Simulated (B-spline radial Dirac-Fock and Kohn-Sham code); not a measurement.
## X-ray scattering factor of Sg³¹⁺

System: the Sg³¹⁺ ion, [Xe] 4f14 5d7 (predicted ground configuration).

Model: configuration-average Dirac-Fock orbitals. Program: an atomic code on a B-spline grid. f₀ is the Fourier transform of the spherical electron density, S the Waller-Hartree incoherent function, and s = sin θ/λ. The electron scattering factor follows from the Mott-Bethe formula f_e = 0.023934 Å⁻¹·(Z − f₀)/s².

| s (Å⁻¹) | f₀ | S | f_e (Å) |
| --- | --- | --- | --- |
| 0 | 75.000 | 0.000 | – |
| 0.08 | 74.608 | 0.318 | 117.395 |
| 0.09 | 74.505 | 0.402 | 93.062 |
| 0.1 | 74.390 | 0.494 | 75.655 |
| 0.12 | 74.125 | 0.707 | 52.980 |
| 0.14 | 73.813 | 0.955 | 39.304 |
| 0.17 | 73.263 | 1.389 | 27.112 |
| 0.2 | 72.616 | 1.892 | 19.975 |
| 0.23 | 71.878 | 2.456 | 15.438 |
| 0.27 | 70.764 | 3.291 | 11.569 |
| 0.31 | 69.513 | 4.203 | 9.087 |
| 0.36 | 67.783 | 5.426 | 7.058 |
| 0.42 | 65.509 | 6.971 | 5.494 |
| 0.5 | 62.241 | 9.090 | 4.189 |
| 0.58 | 58.827 | 11.209 | 3.356 |
| 0.68 | 54.544 | 13.798 | 2.663 |
| 0.79 | 50.022 | 16.548 | 2.147 |
| 0.92 | 45.147 | 19.665 | 1.721 |
| 1.08 | 39.991 | 23.292 | 1.354 |
| 1.26 | 35.237 | 27.017 | 1.067 |
| 1.47 | 30.761 | 30.797 | 0.833 |
| 1.72 | 26.421 | 34.581 | 0.644 |
| 2.01 | 22.321 | 38.327 | 0.496 |

f₀ starts at the number of electrons, 75, and has fallen to half at s ≈ 1.17 Å⁻¹. The sum of ⟨r²⟩ over the electrons is 8.343 bohr². For an ion f_e diverges as s goes to zero, because of the net charge.

Values without a named source are computed, but for edge energies of neutral atoms, which are taken from tables.
